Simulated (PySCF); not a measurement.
Rf⁵⁹⁺: fine-structure interval

Rf⁵⁹⁺ [Kr] 4d9 [4d3/2^4 4d5/2^5, M_J = 5/2] → Rf⁵⁹⁺ [Kr] 4d9 [4d3/2^3 4d5/2^6, M_J = 3/2], as a difference of total energies. All numbers are calculated (PySCF 2.14, the two-component X2C-1e Hamiltonian, in an uncontracted even-tempered set (16 s from 10 bohr⁻², ratio 2.8; 14 p from 13 bohr⁻², ratio 2.8; 9 d from 13 bohr⁻², ratio 2.8; 3 f from 56 bohr⁻², ratio 3)). Correlated levels: [Ar] 3d10 frozen; the 88 highest virtual spinors dropped. "Screened" scales the spin-orbit matrix elements by Boettger's factors to mimic the two-electron term; Breit and QED terms are absent.

| method | fine-structure interval (cm⁻¹) |
| --- | --- |
| GHF (screened spin-orbit) | 870130 |
| GMP2 (screened spin-orbit) | 870840 |
| GHF (bare spin-orbit) | 964620 |
